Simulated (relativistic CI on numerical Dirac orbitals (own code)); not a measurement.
**Hyperfine structure of Pa7+, mass number 231**

Method of calculation: Dirac-Coulomb-Breit CI, orbitals from a KLI potential per configuration, model QED (radiative potential, 1s self-energy scaled to tabulated hydrogen-like ionisation energies), unscaled Slater integrals (own radial code, finite nucleus).

Configuration list (outside the closed core [Xe] 4f14 5d10): 6s²6p⁴, 6s6p⁵, 6s²6p³5f, 6s²6p³6d, 6p⁶, 6s²6p³6f, 6s6p⁴6d, 6s²6p²5f6d, 6s²6p³7s, 6s²6p²5f7s, 6s6p⁴5f, 6s6p³5f², 6s²6p³6g, 6s²6p²6d², 6s²6p5f6d², 6s²6p6d³, 6s²6p6d²6f, 6s6p²6d³, 6s²6p6d²7s. Double excitations out of closed p, d and f shells are left out; levels of such configurations are missing from the list, as are those of other unlisted configurations, and high levels can miss mixing partners. These lack a partner that the ground configuration has and come out too high: 6s6p⁴5f, 6s²6p³6g.

Nuclear spin I = 3/2, μ = 1.99 μN, Q = -1.72 b (tables of Stone and Pyykkö). The electronic factors are computed for point nuclear moments, without core polarisation or the Bohr-Weisskopf and QED corrections.

```csv
Level,E (eV),A (MHz),B (MHz)
6s²6p⁴ ³P2,0.0000,6420,-4640
6s²6p⁴ ³P1,10.0350,-14160,8690
6s²6p⁴ ¹D2,10.8632,24380,20700
```

Levels with J = 0, under 50 % of one LS term, or S terms without an open s electron are left out. Small factors come from cancelling terms and can be off by tens of per cent or more.

At this charge configurations can still be misplaced by up to about 7 % of their energy. Levels and lines within the n = 5 or 6 shells can be off by up to 10 % or somewhat more, and those that change n by about 2 %, since core polarisation is missing. Levels that differ in their count of f electrons can be misplaced by several ten thousand cm⁻¹, since the correlation energy of f electrons is missing or only estimated; rates across such gaps can be off by orders of magnitude.

Question: Give the hyperfine levels of 6s²6p⁴ ³P1 relative to its centre of gravity.

Answer: With K = F(F + 1) − I(I + 1) − J(J + 1), E = AK/2 + B[¾K(K + 1) − I(I + 1)J(J + 1)]/[2I(2I − 1)J(2J − 1)]: F = 1/2: 46260, F = 3/2: 5473, F = 5/2: -19070 MHz.

LS names give the leading component of a level, which can be under half, so a name can repeat, a term be missing and a line seem to break the LS rules.

Run time: the run behind this took 5.5 s of wall time on one thread of AMD EPYC 7R43 (Zen 3). The host was shared, so the time is rough.
